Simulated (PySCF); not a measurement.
Precursor series Ti CH3-Br. Isolated molecules, 0 K electronic values unless said otherwise. One relaxed conformer stands for each flexible species; it need not be the lowest.

The dipole moment from two functionals at the same geometries (PBE-D3(BJ)/def2-SVP), both in PySCF: PBE-D3(BJ)/def2-TZVP and TPSSh-D3(BJ)/def2-TZVP. 

| species | TPSSh-D3(BJ)/def2-TZVP (D) |
|---|---|
| 0 of 4 CH3 replaced by Br ([Ti(CH3)4]) | 0.00 |
| 1 of 4 CH3 replaced by Br ([Ti(CH3)3(Br)]) | 1.91 |
| 3 of 4 CH3 replaced by Br | 1.41 |
| 4 of 4 CH3 replaced by Br | 0.00 |

**Question.** What does PBE-D3(BJ)/def2-TZVP give for each?

**Answer.** 
- 0 of 4 CH3 replaced by Br ([Ti(CH3)4]): 0.00
- 1 of 4 CH3 replaced by Br ([Ti(CH3)3(Br)]): 1.76
- 3 of 4 CH3 replaced by Br: 1.26
- 4 of 4 CH3 replaced by Br: 0.00
Over these rows, drawn at random from the members with no instability flagged (it was tested for open shells, ions and some series alone), PBE minus TPSSh-D3(BJ): mean -0.08 D, from -0.16 D to 0.00 D.
